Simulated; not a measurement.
Values are calculated unless marked as measured or tabulated.
Kinetic energies: the exact non-interacting value of the Kohn-Sham orbitals and orbital-free approximations, in hartree. Species: Cr23+ 1s1; Rb [Kr] 5s1; F2+ [He] 2s2 2p3; Mc [Rn] 5f14 6d10 7s2 7p3. Level of theory: non-relativistic Kohn-Sham, exchange-only PBE, spin-polarised, spherical densities, point nucleus (a radial shooting solver on a logarithmic mesh with Libxc functionals). Every spin shell is full or empty, so the densities are truly spherical. Functionals are evaluated on that one density, not self-consistently.

functional,Cr23+,Rb,F2+,Mc
exact,287.843,2937.93,97.5313,43581.9
Thomas-Fermi,264.11,2767.1,88.986,41794
von Weizsacker,287.84,1349.2,75.009,13650
TF + vW/9,296.10,2917.0,97.320,43311
TF + vW/5,321.68,3036.9,103.99,44524
revAPBEK,296.72,2947.8,98.304,43651
Perdew 92,296.16,2917.3,97.336,43313
Thakkar,295.16,2923.8,97.673,43201
PG1,447.48,3437.8,132.19,48284
DePristo-Kress,296.67,2935.9,96.994,43492
Ernzerhof,307.52,2926.8,98.636,43386

Timing: 4 timed runs behind this took 0.07 to 0.54 s of wall time each, on one thread (processor not recorded).
